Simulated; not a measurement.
Relaxation path of C3H10Ge (intended: SMILES C[CH](C)[GeH3]) (positions of C3 and Ge4 exchanged). Calculation: PBE0/def2-TZVP, restricted.

SMILES: C[CH](C)[GeH3]
```xyz
14

C     -0.6089     1.2494    -0.6328
C     -0.2445     0.1705     0.3861
C      1.6706    -0.2074     0.2977
Ge    -1.0391    -1.1107     0.1369
H     -1.6920     1.4873    -0.5670
H     -0.3765     0.9080    -1.6644
H     -0.0357     2.1775    -0.4236
H     -0.4765     0.5454     1.4062
H     -2.1283    -0.9063     0.2136
H     -0.8187    -1.5177    -0.8733
H     -0.7744    -1.8751     0.8981
H      2.0329    -1.2800     1.3562
H      2.4653     1.0924     0.5825
H      2.0257    -0.7333    -1.1164
```
Charge 0, spin multiplicity 1.

Energy above the end point at the optimiser's evaluations (trial steps that it rejected included):

```
evaluation | kcal/mol
        1 | ############################## 442.72
        2 | ########### 166.84
        3 | ### 51.44
        4 | # 8.80
        5 |  1.10
        6 |  0.15
        7 |  0.00
        8 |  0.00
        9 |  0.00
```

Distances along the way (Å):

| evaluation | C3–H9 | C3–H10 | C3–H11 | Ge4–H12 |
|---|---|---|---|---|
| 1 | 3.86 | 3.05 | 3.02 | 3.31 |
| 2 | 4.02 | 3.14 | 3.11 | 3.22 |
| 4 | 4.14 | 3.26 | 3.26 | 3.05 |
| 5 | 4.12 | 3.36 | 3.40 | 3.02 |
| 7 | 4.19 | 3.37 | 3.37 | 3.07 |
| 9 | 4.19 | 3.38 | 3.36 | 3.07 |

Outcome: it is the intended molecule with like atoms exchanged; minimum (Cs). The multiplicity was held at 1, as suits this saturated closed-shell molecule; other spin states were not compared.
